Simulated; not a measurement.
Reaction (cleavage of the Si–B bond): `[SiH3]B1OCO1` + `N[SiH](N)Cl` → `N[SiH](Cl)N[SiH3]` + `B1OCO1`

Program: an electronic-structure code. Geometries: PBE0-D4/def2-TZVP. ΔE: electronic, gas phase. CBS: MP2 limit from def2 TZ/QZ plus the TZ coupled-cluster correction, frozen cores. Each species was taken in one conformer, which may not be the lowest.

```tsv
species	CCSD(T)/CBS(def2) energy (Eh)
`[SiH3]B1OCO1`	-505.31699
`N[SiH](N)Cl`	-861.39897
`N[SiH](Cl)N[SiH3]`	-1151.69942
`B1OCO1`	-215.04375
```

(1) Work out ΔE.

Largest T1 diagnostic among the species: 0.015.

Results:

(1) ΔE = (-1151.69942) + (-215.04375) − (-505.31699) − (-861.39897) = -0.02721 Eh = -0.74 eV.

The D4 term adds −0.07 eV with B3LYP and −0.04 eV with PBE0; it sums over pairs of atoms, weighted by their polarisabilities, and B3LYP, whose exchange is more repulsive, gets the larger term. From PBE to PBE0 (25 % exact exchange), in def2-TZVPP and without D4, ΔE moves by −0.07 eV.

B3LYP here is the variant with VWN-RPA as its local correlation; programs differ in this.

Wall times of runs on species here: CCSD(T)/def2-TZVPP single point (4 runs), 7.5 s to 3.3 min each. They ran on 2 to 4 threads of various AMD EPYC and Arm Neoverse processors (where recorded). Some shared hosts; development build.
